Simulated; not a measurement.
## Abstraction of H: C2H6O2Si + C2H4ClGe → C2H5O2Si + C2H5ClGe

Gas-phase species: C2H6O2Si `C=C[SiH](O)O`, singlet; C2H4ClGe `C=[CH][GeH][Cl]`, doublet; C2H5O2Si `[H]/[C]=C\[SiH](O)O`, doublet; C2H5ClGe `C=[CH][GeH2][Cl]`, singlet. A radical takes H: the energy is the difference in strength between the C–H bond broken and the Ge–H bond made.

Shapes, held fixed at every level: PBE0-D4/def2-TZVP. Flexible molecules stand in one conformer, not always the lowest. Programs: an electronic-structure code. Electronic energies: no zero-point or thermal term.

| level | kind | ΔE (kJ/mol) | core time (sum over the molecules) |
| --- | --- | --- | --- |
| HF/def2-TZVPP | Hartree–Fock | +86.4 | – |
| PBE-D4/def2-TZVPP | GGA | +122.0 | 37 s |
| r2SCAN-D4/def2-TZVPP | meta-GGA | +109.6 | 77 s |
| B3LYP-D4/def2-TZVPP | global hybrid | +118.6 | 68 s |
| wB97M-V/def2-TZVPP | range-separated hybrid | +118.8 | 2.7 min |
| wB97X-V/def2-TZVPP | range-separated hybrid | +110.2 | 2.1 min |
| B2PLYP/def2-TZVPP | double hybrid | +115.5 | 80 s |

B2PLYP/def2-TZVPP gives ΔE = +115.5 kJ/mol; the levels span +86.4 to +122.0. The median of the levels is +115.5. No measured value is set beside it here. Spin contamination: C2H4ClGe (⟨S²⟩ up to 0.85), C2H5O2Si (⟨S²⟩ up to 0.92). Open shells run unrestricted. Relativity is left out for Ge. Outer-core shells of Ge are correlated, in sets that cover them unevenly. Core time is wall time times threads, on shared x86 and Arm servers, and rough.

Timing: 31 timed runs behind this (inputs of 8 to 11 atoms) needed 1.1 s to 6.4 min of wall time each (median 7.5 s), on 2 to 4 threads of various AMD EPYC, Arm Neoverse and Intel Xeon processors, plus one NVIDIA H100 GPU for one of the runs. The hosts and some GPUs were shared, and the program was a development build.
